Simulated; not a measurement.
Cost and result for the atomization energy of `O=C1CC[SiH2]1` (11 atoms, 11 bonds).

```xyz
11

O    -0.799    0.554   -2.308
C    -0.340    0.338   -1.228
C    -1.004    0.493    0.151
C    -0.052   -0.377    1.009
Si    1.254   -0.388   -0.366
H    -2.060    0.209    0.154
H    -0.945    1.552    0.429
H     0.220    0.055    1.971
H    -0.464   -1.372    1.184
H     1.851   -1.680   -0.803
H     2.339    0.616   -0.192
```

Charge 0, multiplicity 1. Geometry: relaxed with PBE0-D4/def2-TZVP. Program: an electronic-structure code. All runs use 4 threads of a server CPU on a shared host. Times are those of one run each, without the atoms' runs, and a repeat can differ threefold. Electronic energies, without spin–orbit coupling; frozen cores. CCSD(T)/CBS adds CCSD(T) − MP2 in def2-TZVPP to the MP2 limit, and its time is that of the two runs behind it. T1 = 0.015. B3LYP takes the VWN-RPA correlation (the form of Gaussian; ORCA's B3LYP/G).

CCSD(T)/CBS is a level of theory with its own doubt, some kJ/mol a heavy atom from the limit and from the frozen cores, so smaller differences don't rank the functionals.

```tsv
level	functions	wall time	atomization (kJ/mol)	difference from CCSD(T)/CBS	per bond
LDA (SPW92)/def2-TZVPP	250	0.91 s	4999.5	663.4	60.3
revPBE-D4/def2-TZVPP	250	1.4 s	4353.5	17.4	1.6
BLYP-D4/def2-TZVPP	250	1.5 s	4341.4	5.3	0.5
BHLYP-D4/def2-TZVPP	250	1.7 s	4200.4	-135.7	-12.3
PBE0-D4/def2-TZVPP	250	1.9 s	4370.3	34.2	3.1
r2SCANh-D4/def2-TZVPP	250	2.5 s	4331.7	-4.4	-0.4
B3LYP-D4/def2-TZVPP (with forces)	250	2.6 s	4338.7	2.6	0.2
r2SCAN-D4/def2-TZVPP (with forces)	250	3.1 s	4362.3	26.2	2.4
CCSD(T)/def2-SVP	104	3.5 s	4125.4	-210.7	-19.2
B97M-V/def2-TZVPP	250	4.8 s	4356.6	20.5	1.9
MP2/def2-QZVPP	478	18 s	4371.1	35.0	3.2
CCSD(T)/def2-TZVPP	250	62 s	4226.1	-110.0	-10.0
CCSD(T)/CBS(def2)	–	80 s	4336.1	0.0	0.0
```

From PBE to PBE0 (25 % exact exchange), in def2-TZVPP and without D4, the atomization energy moves by −85.6 kJ/mol: exact exchange takes away binding that semilocal exchange gives to molecules. In def2-TZVPP, CCSD(T) changes the Hartree–Fock value by +1085.6 kJ/mol (the triples alone add +72.8 kJ/mol) and MP2 changes it by +1165.5 kJ/mol; breaking electron pairs costs correlation energy, which Hartree–Fock lacks. Leaving LDA and LC-ωPBE aside and taking each functional with its dispersion term where it has one, the values, not all of them listed here, spread over 259.2 kJ/mol, from BHLYP-D4 to PBE-D4. LDA lies +562.7 kJ/mol from PBE without D4, its usual overbinding.

Hardware used for the timed runs behind this: 2 to 4 threads of virtual AMD Turin (where recorded). Some machines were shared with other jobs. The program was a development build.
